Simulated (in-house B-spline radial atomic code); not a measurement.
Orbital energies and mean radii along the 70-electron series, configuration 1s2 2s2 2p6 3s2 3p6 3d10 4s2 4p6 4d10 4f14 5s2 5p6 5d3/2(2). The effective charge is n√(-2ε), a non-relativistic measure. Computed with a B-spline radial code for spherical atoms: Dirac-Hartree-Fock, jj configuration that fills j = l - 1/2 first, finite nuclei.

```tsv
ion	Z	energy of 5p1/2 (Eh)	mean radius of 5p1/2 (bohr)	energy of 5d3/2 (Eh)	mean radius of 5d3/2 (bohr)	energy of 4d5/2 (Eh)	mean radius of 4d5/2 (bohr)	effective charge of 5p1/2
Es29+	99	-40.432	0.56397	-31.635	0.64675	-65.344	0.31974	44.962
Fm30+	100	-42.629	0.55207	-33.409	0.63305	-68.363	0.31483	46.168
Md31+	101	-44.889	0.54058	-35.227	0.61994	-71.445	0.31006	47.376
No32+	102	-47.212	0.52948	-37.089	0.60738	-74.592	0.30544	48.586
Lr33+	103	-49.598	0.51875	-38.995	0.59533	-77.802	0.30094	49.799
Rf34+	104	-52.05	0.50835	-40.946	0.58376	-81.075	0.29657	51.014
```

(1) How does the screening of 5p1/2 change?

## Answers

(1) Z less the effective charge goes from 54.04 at Z = 99 to 52.99 at Z = 104.

Time and hardware: 6 timed runs behind this took 0.68 to 2.2 s of wall time each (median 1.1 s), on one thread (processor not recorded).
